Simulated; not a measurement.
# 1,2-elimination from carbon

Start structure (C₂H₅Br, closed shell), relaxed at PBE0-D4/def2-TZVP:

```
atom    x (Å)    y (Å)    z (Å)
 Br1  -0.8477  -1.9945  -0.4920
  C2  -0.4057  -0.0969  -0.5761
  H3  -1.3624   0.4214  -0.5838
  H4   0.0836   0.0421  -1.5380
  C5   0.4659   0.3200   0.5787
  H6   1.4103  -0.2260   0.5794
  H7   0.6878   1.3888   0.4985
  H8  -0.0321   0.1452   1.5333
```

The step: C₂H₅Br (CCBr) → C₂H₄ (C=C) + HBr; bonds formed: Br1–H8; bonds broken: Br1–C2, C5–H8. Basis: def2-TZVPP and def2-QZVPP; cores frozen in the correlated methods. Filled d shells of the heavier atoms are correlated. The def2 sets are not built for correlating such inner shells, so the correlated values are less sure here. Extrapolation: Hartree–Fock as exp(−7.88 √X), correlation as X^−2.97. Energies below are by CCSD(T) at an estimated basis limit (MP2 extrapolated from triple and quadruple zeta, plus CCSD(T) − MP2 in triple zeta).

**Question.** What are the electronic barrier and the energy of the step, from the start structure to the end structure? (To be estimated.)

**Answer.** Computed: Barrier 60.60 kcal/mol; step energy 21.02 kcal/mol (uphill); reverse barrier, their difference, 39.58 kcal/mol. Barrier and step energy count from the start structure, the reverse barrier from the end structure.

The saddle point: One imaginary mode of 1448i cm⁻¹.
```csv
pair,start (Å),saddle (Å),end (Å)
Br1–H8,3.06,1.94,1.43
Br1–C2,1.95,2.72,3.81
C5–H8,1.09,1.28,2.41
```

Zero-point energy (harmonic, PBE0-D4): ZPE is 41.48 kcal/mol at the start and 36.43 kcal/mol at the saddle, so the barrier goes from 60.60 to 55.55 kcal/mol.

First-order rate constant out of the start structure at 698 K by transition-state theory, with harmonic vibrational free energies alone and no tunnelling: ΔA‡ = 54.80 kcal/mol, so k = (kB T/h) exp(−ΔA‡/kB T) ≈ 10^-4 s⁻¹ (an order of magnitude at best: rotation, the number of equivalent paths and anharmonicity are left out).

T1 diagnostic: at most 0.022.

For scale, one of the runs: CCSD(T)/def2-TZVPP, 180 basis functions, launched by `dft run in.yaml --threads 4 --pin off --events-out ev --progress --plain --max-ram 9574MiB`. The run took 34 s on 4 CPU threads of an Intel Xeon Platinum 8259CL (shared host), with 1.8 GiB of host memory at its peak.
